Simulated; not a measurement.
FeCpI(PF3)2 (C5H5F6FeIP2) was relaxed with PBE0-D4 (def2-SVP) in these states: neutral quintet, neutral singlet, neutral triplet. The geometries follow in no particular order.

In the def2 sets I takes a core potential; there is no spin–orbit coupling.

A:

Cartesian coordinates in Å:
```
Fe 0.643 0.006 -0.416
C 0.195 -1.938 0.778
C -0.957 -1.166 1.090
C -0.537 0.000 1.772
C 0.879 -0.038 1.891
C 1.334 -1.240 1.274
H 0.207 -2.907 0.279
H -1.987 -1.422 0.842
H -1.190 0.792 2.140
H 1.505 0.697 2.395
H 2.367 -1.582 1.224
I 2.465 0.375 -2.193
P 0.165 2.369 -0.324
F 1.314 3.223 0.349
F -1.051 2.933 0.531
F -0.058 3.235 -1.628
P -0.961 -0.634 -2.098
F -1.187 0.222 -3.409
F -2.487 -0.890 -1.732
F -0.661 -2.037 -2.765
```

B:

```xyz
20

Fe   -0.414    0.031    0.297
C    -0.550   -1.902   -0.723
C     0.699   -1.321   -1.076
C     0.435   -0.065   -1.663
C    -1.002    0.077   -1.775
C    -1.594   -1.074   -1.229
H    -0.689   -2.847   -0.199
H     1.682   -1.748   -0.878
H     1.171    0.643   -2.042
H    -1.519    0.913   -2.246
H    -2.661   -1.255   -1.108
I    -1.783   -0.472    2.414
P    -0.487    2.114    0.585
F    -1.866    2.857    0.784
F     0.062    3.024   -0.598
F     0.313    2.796    1.770
P     1.564   -0.278    1.638
F     1.879    0.375    3.046
F     2.997   -0.065    0.965
F     1.762   -1.801    2.039
```

C:

```xyz
20

Fe   -0.172   -0.133    0.224
C     0.694   -1.660   -0.888
C     1.162   -0.376   -1.322
C     0.045    0.376   -1.756
C    -1.127   -0.436   -1.597
C    -0.712   -1.685   -1.071
H     1.303   -2.471   -0.492
H     2.196   -0.032   -1.321
H     0.077    1.394   -2.143
H    -2.150   -0.151   -1.838
H    -1.371   -2.503   -0.790
I    -1.612   -1.246    2.078
P    -1.133    1.649    0.667
F    -2.674    1.791    0.331
F    -0.663    2.955   -0.117
F    -1.147    2.278    2.114
P     1.356    0.024    1.618
F     1.180    0.764    3.000
F     2.695    0.759    1.163
F     2.053   -1.298    2.142
```

Question: Judge from the bond lengths which geometry belongs to which state (an estimate).

Answer: A is the neutral quintet (Fe1–C3 2.490 Å, Fe1–C4 2.486 Å, Fe1–P13 2.412 Å); B is the neutral triplet (Fe1–C3 2.225 Å, Fe1–C4 2.138 Å, Fe1–P13 2.104 Å); C is the neutral singlet (Fe1–C3 2.056 Å, Fe1–C4 2.056 Å, Fe1–P13 2.073 Å).

The restricted singlet is unstable towards broken spin symmetry in Hartree–Fock (as tested in another run); at PBE0-D4/def2-SVP this wasn't settled. At PBE0-D4/def2-SVP a singlet lies 0.56 eV below the neutral quintet. At PBE0-D4/def2-SVP a singlet lies 0.77 eV below the neutral triplet.

Time and hardware: 3 timed runs behind this (PBE0-D4/def2-SVP relaxation; inputs of 20 atoms) took 99 s to 7.9 min of wall time each, on 6 threads of Intel Xeon at 2.7 GHz. Launch command: `dft run in.yaml --threads 6 --pin off --events-out ev --progress --plain --max-ram 7833MiB`. The hosts were shared, so the times are rough. The program was a development build.
